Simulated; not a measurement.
One change: `CC(=O)O[SiH](F)F` becomes `C=CCOC(C)=O`.

PBE0-D4/def2-TZVP geometries, multiplicity 1. Each molecule was computed in one conformer, which needn't be the lowest.

| property | `CC(=O)O[SiH](F)F` |
| --- | --- |
| HOMO–LUMO gap (PBE/def2-TZVPP) / eV | 5.33 |
| HOMO energy (ωB97M-V/def2-TZVPP) / eV | -11.10 |
| LUMO energy (PBE/def2-TZVPP) / eV | -1.61 |
| size of the dipole moment (B3LYP/def2-TZVPP) / D | 2.50 |
| LUMO energy (ωB97M-V/def2-TZVPP) / eV | 1.80 |
| size of the dipole moment (PBE/def2-TZVPP) / D | 2.39 |

(1) What does the change do to each property? (An estimate is asked.)

## Answers

(1) The calculation gave: 
| property | `C=CCOC(C)=O` | shift |
| --- | --- | --- |
| HOMO–LUMO gap (PBE/def2-TZVPP) / eV | 5.12 | -0.21 |
| HOMO energy (ωB97M-V/def2-TZVPP) / eV | -10.13 | 0.97 |
| LUMO energy (PBE/def2-TZVPP) / eV | -1.18 | 0.43 |
| size of the dipole moment (B3LYP/def2-TZVPP) / D | 1.80 | -0.70 |
| LUMO energy (ωB97M-V/def2-TZVPP) / eV | 1.98 | 0.18 |
| size of the dipole moment (PBE/def2-TZVPP) / D | 1.74 | -0.65 |

With PBE0 the HOMO rises by 0.82 eV and the LUMO rises by 0.36 eV, so the gap narrows by about 0.46 eV. PBE moves the HOMO by 0.64 eV and ωB97M-V by 0.97 eV. Dipoles are sizes alone; their direction can turn.

B3LYP here is the variant with VWN-RPA as its local correlation; programs differ in this.

Positive LUMOs are unbound, so they and the gaps depend on the basis.

Wall-clock times of runs on species here (11 to 15 atoms): PBE0-D4/def2-TZVPP single point (2 runs), 2.1 to 3.5 s each; B97M-V/def2-TZVPP single point, 6.5 s; wB97M-V/def2-TZVPP single point (2 runs), 5.5 to 7.5 s each; PBE0-D4/def2-TZVP relaxation (2 runs), 19 to 68 s each; PBE0-D4/def2-TZVP vibrational analysis, 76 s. They ran on one NVIDIA H100 GPU, with 2 threads of AMD EPYC 7R13. The hosts and some GPUs were shared, and the program was a development build.
